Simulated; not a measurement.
Calculated with an electronic-structure code (gas phase, PBE0-D4/def2-TZVP geometries, no zero-point term in ΔE). CBS: MP2 limit from def2 TZ/QZ plus the TZ coupled-cluster correction, frozen cores. DFT in def2-TZVPP. B3LYP here is the variant with VWN-RPA as its local correlation; programs differ in this. One conformer a species, not always the lowest.

Consider the ligand exchange at the Si–C bond: `FC1([SiH3])COC1` + `O[Si](O)(F)O[SiH3]` → `O[Si](F)(O[SiH3])O[SiH3]` + `FC1COC1`.

Question: Is it downhill or uphill in electronic energy at CCSD(T)/CBS, and by how much? (Estimate.)

Answer: the program gave: Downhill: ΔE = -29.4 kcal/mol.

Question: What do these levels give: PBE-D4, PBE0-D4, B3LYP-D4, ωB97M-V, B2PLYP, PBE, PBE0, B3LYP, HF/def2-TZVPP, MP2/def2-TZVPP, HF/def2-QZVPP, MP2/CBS(def2)? (Best estimate.)

Answer: The calculation gave: PBE-D4 -25.5, PBE0-D4 -27.7, B3LYP-D4 -30.1, ωB97M-V -28.8, B2PLYP -30.7, PBE -25.8, PBE0 -27.9, B3LYP -30.6, HF/def2-TZVPP -36.8, MP2/def2-TZVPP -29.9, HF/def2-QZVPP -37.4, MP2/CBS(def2) -29.7 kcal/mol.

Largest T1 diagnostic among the species: 0.012.

From PBE to PBE0 (25 % exact exchange), in def2-TZVPP and without D4, ΔE moves by −2.1 kcal/mol. In def2-TZVPP, CCSD(T) changes the Hartree–Fock value by +7.1 kcal/mol (the triples alone add +1.1 kcal/mol) and MP2 changes it by +6.8 kcal/mol.

Wall-clock times of runs on species here (10 to 14 atoms): PBE-D4/def2-TZVPP single point (4 runs), 1.5 to 4.7 s each on 2 to 4 threads, plus one NVIDIA H100 GPU for 2 of the runs; PBE0-D4/def2-TZVP vibrational analysis, 3.5 min on 4 threads. They ran on various AMD EPYC and Arm Neoverse processors. The hosts and some GPUs were shared, so the times are rough. The program was a development build.
